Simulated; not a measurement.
Reactions of `BCCCCl`.

Program: an electronic-structure code. Geometries: PBE0-D4/def2-TZVP. ΔE: electronic, gas phase. CCSD(T)/CBS adds triple-zeta CCSD(T) − MP2 to the extrapolated MP2 energy (def2 sets, frozen cores). This one scheme is used for every species. Elements past krypton have def2 core potentials. For Br, Ga, Sn outer-core shells are correlated without core-valence functions, which leaves a few kJ/mol of doubt a bond. Scalar relativity is left out up to krypton. One conformer a species, not always the lowest. Close contacts that the SMILES don't draw, and that count in the energies: Br···B 2.32 Å in `BCBr`.

Question: Order these by ΔE at CCSD(T)/CBS, lowest first. (Estimate.)
A. `BCCCCl` + `[OH][SnH2][F]` → `[BH2][SnH2][OH]` + `FCCCCl`
B. `BCCCCl` + `N[SiH]1CN1` → `BN[SiH]1CN1` + `CCCCl`
C. `BCCCCl` + HBr → `BCBr` + `CCCl`
D. `BCCCCl` + silanol → `[SiH3]OCCCl` + `BC`
E. `BCCCCl` + ethanol → `CCOCCCl` + `BC`
F. `BCCCCl` + `[SiH3][GaH][SH]` → `B[S][GaH][SiH3]` + `CCCCl`
G. `BCCCCl` + HCl → `ClCCCCl` + BH₃

Answer: B (-137.9 kJ/mol), F (-84.1 kJ/mol), C (-4.2 kJ/mol), E (+29.5 kJ/mol), D (+41.7 kJ/mol), G (+66.2 kJ/mol), A (+160.4 kJ/mol).

Largest T1 diagnostic: 0.014, for `B[S][GaH][SiH3]`.

Wall-clock times of runs on species here: PBE0-D4/def2-TZVP vibrational analysis (16 runs), 1.5 s to 3.3 min each. They ran on 2 to 4 threads of various AMD EPYC, Arm Neoverse and Intel Xeon processors (where recorded), plus one NVIDIA H100 GPU for 2 of the runs. Some shared hosts and GPUs; development build.
